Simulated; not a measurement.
An input meant for 1-ethyl-3-methylimidazolium hexafluorophosphate (C6H11F6N2P) (charge 0, triplet; with a point charge).

```yaml
crystal:
  periodic: [false, false, false]
  atoms:
    - {symbol: D, position_ang: [2.607156, -0.791445, 0.374205]}
    - {symbol: C, position_ang: [2.075720, -0.333203, -0.973826]}
    - {symbol: N, position_ang: [0.653682, -0.672563, -1.136162]}
    - {symbol: C, position_ang: [0.121865, -1.946473, -1.122128]}
    - {symbol: C, position_ang: [-1.238238, -1.810005, -1.097509]}
    - {symbol: N, position_ang: [-1.508302, -0.456781, -1.103933]}
    - {symbol: C, position_ang: [-2.806532, 0.152205, -0.840440]}
    - {symbol: C, position_ang: [-0.349080, 0.208968, -1.110513]}
    - {symbol: H, position_ang: [3.657486, -0.478610, 0.468872]}
    - {symbol: H, position_ang: [2.570680, -1.887268, 0.475128]}
    - {symbol: H, position_ang: [2.029908, -0.330567, 1.187081]}
    - {symbol: H, position_ang: [2.141045, 0.759124, -1.058585]}
    - {symbol: H, position_ang: [2.623882, -0.786487, -1.815969]}
    - {symbol: H, position_ang: [0.747354, -2.835417, -1.136505]}
    - {symbol: H, position_ang: [-2.029474, -2.555231, -1.079724]}
    - {symbol: H, position_ang: [-3.591920, -0.496613, -1.247616]}
    - {symbol: H, position_ang: [-2.849164, 1.137885, -1.317921]}
    - {symbol: H, position_ang: [-2.916792, 0.286519, 0.244955]}
    - {symbol: H, position_ang: [-0.243591, 1.285794, -0.996919]}
    - {symbol: F, position_ang: [0.945105, 1.792537, 0.775723]}
    - {symbol: P, position_ang: [-0.243265, 1.668885, 1.937337]}
    - {symbol: F, position_ang: [-0.452671, 0.082267, 1.477463]}
    - {symbol: F, position_ang: [-1.341225, 2.091806, 0.764085]}
    - {symbol: F, position_ang: [0.870865, 1.190799, 3.010277]}
    - {symbol: F, position_ang: [-1.440853, 1.504544, 3.006717]}
    - {symbol: F, position_ang: [-0.033653, 3.219380, 2.315907]}
basis:
  gaussian: {orbitals: def2-SVPD, fitting: {mean_field: cc-pVTZ-jkfit}, point_charges: [{charge: 2.00, position_ang: [8.150, -0.901, -0.899]}]}
magnetization: {spin_polarized: true, initial_magnetization: 2}
hamiltonian: {xc: {name: HSE06}, dispersion: d3bjatm, pseudopotentials: {relativity: scalar}}
scf: {omitted_lower_state_checks: [starts]}
output: {forces: true}
```

```sh
$ dft run in.yaml --threads 4 --pin off --events-out ev --progress --plain --max-ram 6963MiB
```

Shortened log:

```
Error: YAML parse error: error: line 4 column 16: `D` is not an element symbol (H … Og, case-exact)
 --> <input>:4:16
2 |   periodic: [false, false, false]
3 |   atoms:
4 |     - {symbol: D, position_ang: [2.607156, -0.791445, 0.374205]}
5 |     - {symbol: C, position_ang: [2.075720, -0.333203, -0.973826]}
6 |     - {symbol: N, position_ang: [0.653682, -0.672563, -1.136162]}
```

In this input an element symbol is wrong. The program refused the input.

Cost: the run behind this (26 atoms in its input) lasted 0.05 s of wall time on 4 threads of Intel Xeon 6975P-C. The host was shared, and the program was a development build.
